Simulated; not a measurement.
Consider the hydrogenolysis of the Si–N bond: `C#C[SiH](N)[GaH2]` + H₂ → `C#C[SiH2][GaH2]` + NH₃.

Gas-phase electronic energies from the program, PBE0-D4/def2-TZVP geometries. CCSD(T)/CBS adds triple-zeta CCSD(T) − MP2 to the extrapolated MP2 energy (def2 sets, frozen cores). This one scheme is used for every species. DFT in def2-TZVPP. HSE06 is defined as in plane-wave codes. For Ga outer-core shells are correlated without core-valence functions, which leaves a few kJ/mol of doubt a bond. Scalar relativity is left out up to krypton. Each species was taken in one conformer, which may not be the lowest.

`C#C[SiH](N)[GaH2]`:

```xyz
11

C     1.908   -1.861   -0.288
C     0.857   -1.275   -0.171
Si   -0.669   -0.271    0.065
N    -1.367    0.355   -1.377
Ga    0.081    1.523    1.487
H     2.828   -2.389   -0.397
H    -1.666   -1.188    0.675
H    -1.785   -0.274   -2.046
H    -0.921    1.127   -1.845
H     0.562    2.882    0.849
H     0.174    1.371    3.049
```

H₂:

```xyz
2

H    -0.110    0.207   -0.290
H     0.110   -0.207    0.290
```

`C#C[SiH2][GaH2]`:

```xyz
9

C     1.664   -0.706   -1.874
C     1.022   -0.029   -1.108
Si    0.015    0.923    0.080
Ga   -1.375   -0.524    1.428
H     2.235   -1.297   -2.553
H    -0.820    1.891   -0.685
H     0.935    1.713    0.945
H    -1.324   -2.086    1.281
H    -2.353    0.114    2.484
```

NH₃:

Cartesian coordinates in Å:
```
N -0.165 -0.227 -0.029
H -0.409 0.316 0.791
H 0.810 -0.482 0.064
H -0.236 0.393 -0.826
```

(1) Is it downhill or uphill in electronic energy at CCSD(T)/CBS, and by how much? (Estimate.)

(2) What do these levels give: revPBE-D4, BLYP-D4, B97M-V, r2SCANh-D4, HSE06-D4, BHLYP-D4, r2SCAN0, BHLYP, HF/def2-TZVPP, SCS-MP2/def2-QZVPP, MP2/CBS(def2), CCSD/CBS(def2)? (An estimate is asked.)

Largest T1 diagnostic among the species: 0.014.

Results:

(1) The calculation gave: Uphill: ΔE = +26.1 kJ/mol.

(2) The calculation gave: revPBE-D4 28.8, BLYP-D4 29.7, B97M-V 20.8, r2SCANh-D4 27.2, HSE06-D4 22.5, BHLYP-D4 25.8, r2SCAN0 24.1, BHLYP 17.9, HF/def2-TZVPP 11.3, SCS-MP2/def2-QZVPP 28.4, MP2/CBS(def2) 34.3, CCSD/CBS(def2) 22.7 kJ/mol.

The D4 term adds +9.5 kJ/mol with B3LYP and +5.2 kJ/mol with PBE0; it sums over pairs of atoms, weighted by their polarisabilities, and B3LYP, whose exchange is more repulsive, gets the larger term. Leaving LDA and LC-ωPBE aside and taking each functional with its dispersion term where it has one, the values spread over 8.9 kJ/mol, from B97M-V to BLYP-D4. LDA lies +7.8 kJ/mol from PBE without D4.

B3LYP here is the variant with VWN-RPA as its local correlation; programs differ in this.

Wall times of runs on species here (2 to 11 atoms): revPBE-D4/def2-TZVPP single point (4 runs), 0.1 to 3.3 s each on 2 to 4 threads; PBE-D4/def2-TZVPP single point (4 runs), 0.1 to 4 s each on 2 to 4 threads; LC-wPBE/def2-TZVPP single point (3 runs), 0.75 to 4.3 s each on 2 to 4 threads; CCSD(T)/def2-QZVPP single point (2 runs), 0.15 to 10 s each on 2 threads; PBE0-D4/def2-TZVP relaxation (4 runs), 0.15 to 76 s each on 2 to 4 threads; PBE0-D4/def2-TZVP vibrational analysis (4 runs), 0.15 s to 3.6 min each on 2 to 4 threads. They ran on various AMD EPYC and Arm Neoverse processors (where recorded). Some hosts were shared, so the times are rough. The program was a development build.
